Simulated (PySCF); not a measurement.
`[O+]#[C-]->[Ru]([Cl])([Cl])(<-[C-]#[O+])(<-[C-]#[O+])<-[C-]#[O+]` (trans-RuCl2(CO)4) (singlet state). The calculation used PySCF 2.14.0, PBE0-D3(BJ)/def2-SVP geometry optimisation, gas phase, def2 core potentials past Kr.

```
atom  x, y, z in Å
Ru1    0.0084   -0.0077    0.0030
Cl2    0.0551   -0.0024    2.4074
Cl3   -0.0409   -0.0066   -2.4014
C4     1.9648   -0.0200   -0.0361
O5     3.0948   -0.0271   -0.0598
C6    -1.9491    0.0030    0.0310
O7    -3.0794    0.0085    0.0410
C8     0.0208    1.9493    0.0020
O9     0.0318    3.0795    0.0004
C10   -0.0015   -1.9660    0.0149
O11   -0.0065   -3.0961    0.0285
```

Task: Where is the centre of mass (commonest isotopes), and what is the radius of gyration?

Result: Mass 283.822 u; centre at (0.009, -0.007, 0.003) Å; Rg = √(Σ m r²/M) = 2.055 Å. As Ia + Ib + Ic = 2 Σ m r², the three principal moments sum to 2396.8 u·Å².

Task: Work out the bond lengths Ru1–Cl2, Ru1–Cl3, Ru1–C4, Ru1–C8, Ru1–C10, C4–O5, C6–O7, C10–O11 in Å.

Result: For Ru1–Cl2 the difference vector is (0.0467, 0.0053, 2.4044) Å, of length 2.4049 Å. Ru1–Cl2 2.405; Ru1–Cl3 2.405; Ru1–C4 1.957; Ru1–C8 1.957; Ru1–C10 1.958; C4–O5 1.130; C6–O7 1.130; C10–O11 1.130 Å.

Task: How far are the heavy atoms from their best plane (unweighted least squares)?

Result: 1.025 Å rms; Ru1 0.00, Cl2 2.40, Cl3 2.40, C4 0.01, O5 0.02, C6 0.00, O7 0.00, C8 0.01, O9 0.02, C10 0.00, O11 0.01 Å (magnitudes).

Task: What is the repulsion energy of the bare nuclei, Σ ZA·ZB/RAB?

Result: 1418.98 Eh over 55 pairs, with full nuclear charges and distances in bohr; the largest single term is 164.59 Eh (Ru1 with Cl2, or a pair equal to it).

Task: How far apart are these pairs, which share no bond: Cl2···Cl3, Cl2···C10, O5···C6, O5···C10, C6···C10, C6···O11?

Result: Cl2···Cl3 4.810 Å (2 bonds apart); Cl2···C10 3.096 Å (2 bonds apart); O5···C6 5.045 Å (3 bonds apart); O5···C10 3.654 Å (3 bonds apart); C6···C10 2.770 Å (2 bonds apart); C6···O11 3.658 Å (3 bonds apart).

Task: What are the angles C4–Ru1–C10, C4–Ru1–C6, Cl2–Ru1–C4, C8–Ru1–C10, Cl2–Ru1–C6, Cl2–Ru1–C10, C6–Ru1–C8, Ru1–C8–O9?

Result: From the scalar product of the two bond vectors; for C4–Ru1–C10 it is 0.0043 Å² over 1.9568 × 1.9584 Å², cos θ = 0.0011. C4–Ru1–C10 89.9°; C4–Ru1–C6 179.7°; Cl2–Ru1–C4 90.0°; C8–Ru1–C10 179.7°; Cl2–Ru1–C6 90.3°; Cl2–Ru1–C10 89.8°; C6–Ru1–C8 90.1°; Ru1–C8–O9 179.8°.

Task: Write the matrix of distances between heavy atoms (Å, lower triangle).

Result: 
```
Ru1   0.000
Cl2   2.405  0.000
Cl3   2.405  4.810  0.000
C4    1.957  3.101  3.101  0.000
O5    3.087  3.915  3.914  1.130  0.000
C6    1.958  3.109  3.092  3.915  5.045  0.000
O7    3.088  3.927  3.898  5.045  6.175  1.130  0.000
C8    1.957  3.098  3.099  2.767  3.655  2.769  3.658  0.000
O9    3.087  3.911  3.911  3.653  4.363  3.659  4.372  1.130  0.000
C10   1.958  3.096  3.111  2.767  3.654  2.770  3.657  3.915  5.046  0.000
O11   3.089  3.903  3.931  3.654  4.364  3.658  4.368  5.046  6.176  1.130  0.000
```

The point group is D4h within 0.08 Å; differences among equivalent distances and angles are scatter left by the optimiser. PBE0-D3(BJ)/def2-SVP frequencies: not computed here.

The PBE0-D3(BJ)/def2-SVP geometry optimisation behind this (11 atoms in its input) took 3.5 min on one thread of Arm Neoverse V2, with a peak memory of 0.81 GiB. The host was shared with other jobs.
